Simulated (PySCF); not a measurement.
**Electron affinity of Po by level of theory**

Po⁻ [Xe] 4f14 5d10 6s2 6p5 [6p1/2^2 6p3/2^3, M_J = 3/2] → Po [Xe] 4f14 5d10 6s2 6p4 [6p1/2^2 6p3/2^2, M_J = 2], as a difference of total energies. Computed with PySCF 2.14 in x2c-TZVPall-2c with one added diffuse shell each of s, p, d, f type (12s12p10d4f, 126 functions), with the two-component X2C-1e Hamiltonian. Correlated levels: [Kr] 4d10 4f14 frozen; the 24 highest virtual spinors dropped. "Screened" scales the spin-orbit matrix elements by Boettger's factors to mimic the two-electron term; Breit and QED terms are absent.

| method | electron affinity (eV) |
| --- | --- |
| GHF (spin-free) | 0.929 |
| GMP2 (spin-free) | 1.778 |
| GHF (screened spin-orbit) | 0.496 |
| GMP2 (screened spin-orbit) | 1.347 |

Task: How much does correlation contribute at GMP2 (screened spin-orbit)?

Result: 1.347 − (0.496) = 0.851 eV, measured against GHF (screened spin-orbit).

The labels give the starting determinants; with spin-orbit coupling the two ends relaxed to ⟨J²⟩ = 3.78, ⟨L²⟩ = 2.34, ⟨S²⟩ = 1.09 and ⟨J²⟩ = 6.03, ⟨L²⟩ = 3.00, ⟨S²⟩ = 1.89.
